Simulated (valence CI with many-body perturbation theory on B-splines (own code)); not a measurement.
## Energy levels of Fm XX

Calculated by configuration interaction combined with many-body perturbation theory (CI+MBPT): three valence electrons over a frozen Dirac-Fock core [Xe] 4f14 5d10, radial functions for each j: 7 s, 7 p, 7 d, 7 f, 4 g, 2 h, with the one-electron correlation potential Σ1, the two-electron term Σ2, the three-electron term Σ3, Breit, model QED; selected CI, second order for the rest, scaled by the run's own slope (own B-spline code, finite nucleus).

No measured levels were compared; by estimate terms of the open shell hold to a few per cent of their energy, and close levels can change places; configurations with another count of f electrons can be misplaced by thousands of cm⁻¹. Excitations out of the core, of the other parity, are not computed and may begin above about 115 eV (a cautious bound); beyond it only levels of the ground parity were kept, without lifetimes.

Levels 1 to 45 of 203, with energies above the lowest level, (5f5/2 6s^2) J=5/2. "Leading %" is the weight of the configuration and term that name the level; weights of strongly mixed levels are sums over their largest components and can fall short. In the jj column 3d3/2^4 stands for four electrons in 3d with j = 3/2. Lifetimes count E1, E2, E3, M1 and M2 decay at the calculated energies, and are blank where another channel may lead or the interval is too uncertain; long ones can be off by a factor of two.

| No. | Configuration | Term | J | E (cm⁻¹) | Leading % | g | Lifetime | Leading jj |
| --- | --- | --- | --- | --- | --- | --- | --- | --- |
| 1 | 5f6s² | ²F° | 5/2 | 0 | 99 | 0.855 |  | 5f5/2 6s^2 (99 %) |
| 2 | 5f6s² | ²F° | 7/2 | 26238 | 99 | 1.141 | 4.78 ms | 5f7/2 6s^2 (99 %) |
| 3 | 6s²6p | ²P° | 1/2 | 87999 | 99 | 0.664 | 5.68 ms | 6s^2 6p1/2 (99 %) |
| 4 | 5f²6s | ⁴H | 7/2 | 155840 | 88 | 0.692 | 3.98 μs | 5f5/2^2 6s (96 %) |
| 5 | 5f²6s | ⁴H | 9/2 | 162520 | 64 | 0.985 | 1.01 μs | 5f5/2^2 6s (87 %) |
| 6 | 5f²6s | ⁴F | 3/2 | 166350 | 83 | 0.470 | 141 ns | 5f5/2^2 6s (88 %) |
| 7 | 5f²6s | ⁴F | 5/2 | 171520 | 66 | 1.047 | 211 ns | 5f5/2^2 6s (81 %) |
| 8 | 5f²6s | ⁴H | 11/2 | 181870 | 92 | 1.127 | 4.19 ms | 5f5/2 5f7/2 6s (94 %) |
| 9 | 5f²6s | ⁴F | 9/2 | 185660 | 30 | 1.114 | 168 ns | 5f5/2 5f7/2 6s (91 %) |
| 10 | 5f²6s | ⁴F | 7/2 | 186090 | 86 | 1.186 | 559 ns | 5f5/2 5f7/2 6s (98 %) |
| 11 | 5f²6s | ²H | 9/2 | 193720 | 64 | 1.026 | 492 ns | 5f5/2 5f7/2 6s (92 %) |
| 12 | 5f²6s | ²F | 5/2 | 195760 | 43 | 1.031 | 102 ns | 5f5/2 5f7/2 6s (82 %) |
| 13 | 5f²6s | ²G | 7/2 | 196340 | 55 | 0.969 | 143 ns | 5f5/2 5f7/2 6s (90 %) |
| 14 | 5f²6s | ⁴H | 13/2 | 197120 | 85 | 1.206 | 11.1 ms | 5f5/2 5f7/2 6s (50 %) |
| 15 | 5f²6s | ⁴P | 1/2 | 198350 | 82 | 2.479 | 618 ns | 5f5/2^2 6s (79 %) |
| 16 | 5f²6s | ⁴P | 3/2 | 207500 | 63 | 1.376 | 111 ns | 5f5/2 5f7/2 6s (91 %) |
| 17 | 5f²6s | ⁴P | 5/2 | 207930 | 47 | 1.262 | 456 ns | 5f5/2 5f7/2 6s (99 %) |
| 18 | 5f²6s | ²H | 11/2 | 209770 | 50 | 1.010 | 16.4 ms | 5f5/2 5f7/2 6s (86 %) |
| 19 | 5f²6s | ²D | 3/2 | 215120 | 35 | 1.208 | 48.7 ns | 5f5/2 5f7/2 6s (79 %) |
| 20 | 5f²6s | ²G | 9/2 | 215720 | 50 | 1.193 | 102 ns | 5f7/2^2 6s (96 %) |
| 21 | 5f²6s | ²I | 13/2 | 222410 | 85 | 1.099 | 3.28 ms | 5f7/2^2 6s (50 %) |
| 22 | 5f²6s | ²F | 7/2 | 225800 | 70 | 1.083 | 247 ns | 5f7/2^2 6s (93 %) |
| 23 | 5f²6s | ²P | 1/2 | 225950 | 86 | 0.915 | 343 ns | 5f5/2 5f7/2 6s (88 %) |
| 24 | 5f²6s | ²I | 11/2 | 227180 | 52 | 1.005 | 2.14 ms | 5f7/2^2 6s (81 %) |
| 25 | 5f²6s | ²D | 5/2 | 232830 | 34 | 1.210 | 61.8 ns | 5f7/2^2 6s (73 %) |
| 26 | 5f6s6p | ⁴G | 5/2 | 236560 | 53 | 0.838 | 2.36 ns | 5f5/2 6s 6p1/2 (76 %) |
| 27 | 5f²6s | ²P | 3/2 | 243990 | 71 | 1.186 | 6.58 ns | 5f7/2^2 6s (76 %) |
| 28 | 5f6s6p | ⁴G | 7/2 | 252540 | 48 | 1.017 | 321 ps | 5f5/2 6s 6p1/2 (92 %) |
| 29 | 5f6s6p | ⁴F | 3/2 | 259150 | 51 | 0.647 | 336 ps | 5f5/2 6s 6p1/2 (92 %) |
| 30 | 5f6s6p | ²D | 5/2 | 260570 | 25 | 1.080 | 280 ps | 5f5/2 6s 6p1/2 (90 %) |
| 31 | 5f6s6p | ⁴D | 7/2 | 266710 | 41 | 1.247 | 1.66 ns | 5f7/2 6s 6p1/2 (95 %) |
| 32 | 5f²6s | ²S | 1/2 | 273610 | 80 | 1.943 | 28.3 ns | 5f7/2^2 6s (89 %) |
| 33 | 5f6s6p | ⁴G | 9/2 | 283680 | 35 | 1.198 | 305 ps | 5f7/2 6s 6p1/2 (97 %) |
| 34 | 5f6s6p | ²D | 5/2 | 288250 | 41 | 1.036 | 271 ps | 5f7/2 6s 6p1/2 (92 %) |
| 35 | 5f6s6p | ²G | 7/2 | 290510 | 51 | 1.037 | 233 ps | 5f7/2 6s 6p1/2 (96 %) |
| 36 | 5f³ | ⁴I° | 9/2 | 333160 | 72 | 0.784 | 129 ns | 5f5/2^3 (91 %) |
| 37 | 5f³ | ⁴F° | 3/2 | 350820 | 42 | 0.762 | 15.7 ns | 5f5/2^3 (90 %) |
| 38 | 5f³ | ⁴I° | 11/2 | 353780 | 91 | 0.974 | 294 ns | 5f5/2^2 5f7/2 (96 %) |
| 39 | 6s²6p | ²P° | 3/2 | 357780 | 99 | 1.333 | 160 ns | 6s^2 6p3/2 (99 %) |
| 40 | 6s6p² | ⁴P | 1/2 | 358870 | 55 | 2.164 | 150 ps | 6s 6p1/2^2 (95 %) |
| 41 | 5f³ | ⁴G° | 5/2 | 362550 | 49 | 0.785 | 44.0 ns | 5f5/2^3 (81 %) |
| 42 | 5f³ | ²G° | 9/2 | 365420 | 34 | 1.010 | 49.9 ns | 5f5/2^2 5f7/2 (90 %) |
| 43 | 5f³ | ⁴I° | 13/2 | 367570 | 71 | 1.061 | 221 ns | 5f5/2^2 5f7/2 (66 %) |
| 44 | 5f³ | ⁴S° | 3/2 | 370080 | 46 | 1.392 | 24.7 ns | 5f5/2^2 5f7/2 (94 %) |
| 45 | 5f³ | ⁴F° | 5/2 | 370960 | 61 | 0.937 | 30.3 ns | 5f5/2^2 5f7/2 (93 %) |

Where two levels of one J and parity lie close, their mixing, g and order are uncertain.

The ionisation energy to 6s² ¹S0 of the next ion comes out as 391.16 eV (NIST: 402 ± 20 eV (theoretical)). All 203 levels together are meant to be complete up to 925110 cm⁻¹.

The run behind this needed 1.9 min on one thread of Intel Xeon at 2.3 GHz. The host was shared with other jobs.
